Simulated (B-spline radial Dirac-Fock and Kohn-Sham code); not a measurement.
# Auger decay of the 4p3/2 hole in Es

System: the Es atom in the configuration [Rn] 5f11 7s2.

Input of the calculation (task.json; shells as n, l, electrons):

```json
{"items": [{
  "Z": 99,
  "q": 0,
  "cfg": [[1, 0, 2], [2, 0, 2], [2, 1, 6], [3, 0, 2], [3, 1, 6], [3, 2, 10], [4, 0, 2], [4, 1, 6], [4, 2, 10], [4, 3, 14], [5, 0, 2], [5, 1, 6], [5, 2, 10], [5, 3, 11], [6, 0, 2], [6, 1, 6], [7, 0, 2]],
  "A": 252,
  "rrms": 5.8505,
  "do": ["binding", "quiet", "decay"],
  "holes": ["K", "L1", "L2", "L3", "M1", "M2", "M3", "M4", "M5", "N1", "N2", "N3", "N4", "N5", "N6", "N7"]
}]}
```

Command: `python xray_run.py task.json out`

Method: independent-particle rates on relativistic LDA orbitals of the hole state (multipoles up to L = 3, Coulomb Auger matrix elements, transition energies from Dirac-Fock). Computed with a radial B-spline solver. Kinetic energies are configuration averages from the vacuum level; the two-hole energies are estimated from single-hole states.

| transition | kinetic energy (eV) | width (meV) | share (%) |
| --- | --- | --- | --- |
| N3-N4O3 | 13.95 | 520 | 5.4 |
| N3-N5O3 | 77.32 | 1410 | 14.6 |
| N3-N4O4 | 136.9 | 205 | 2.1 |
| N3-N4O5 | 150.1 | 300 | 3.1 |
| N3-N5O4 | 199.4 | 1290 | 13.4 |
| N3-N5O5 | 213.6 | 1530 | 15.9 |
| N3-N5P1 | 290.8 | 238 | 2.5 |
| N3-N6O1 | – | 111 | 1.1 |
| N3-N5P2 | 318.0 | 215 | 2.2 |
| N3-N7O1 | – | 260 | 2.7 |
| N3-N5P3 | 333.4 | 178 | 1.8 |
| N3-N5O6 | 346.8 | 150 | 1.5 |
| N3-N5O7 | 348.9 | 186 | 1.9 |
| N3-N7O2 | – | 191 | 2.0 |
| N3-N6O3 | – | 544 | 5.6 |
| N3-N7O3 | – | 659 | 6.8 |
| N3-N6O5 | – | 80.4 | 0.8 |
| N3-N7O5 | – | 112 | 1.2 |
| N3-N7P3 | – | 61.2 | 0.6 |
| N3-N7O7 | – | 61.8 | 0.6 |
| N3-O3O3 | 781.5 | 76.0 | 0.8 |
| N3-O3O4 | 903.1 | 94.4 | 1.0 |
| N3-O3O5 | 918.1 | 125 | 1.3 |
| N3-O3O7 | 1050.8 | 69.9 | 0.7 |

A dash stands for an energy that rests on an unreliable hole state.

Coster-Kronig rates are the weakest part of this model and often come out 1.5 to 2.5 times too large. The listed channels hold 90 % of the non-radiative rate. Summed by principal shells, of 9.66 eV in all: NNO 81.7 %, NNP 9.9 %, NOO 6.5 %, NOP 0.9 %, NNN 0.6 %, NNQ 0.4 %.
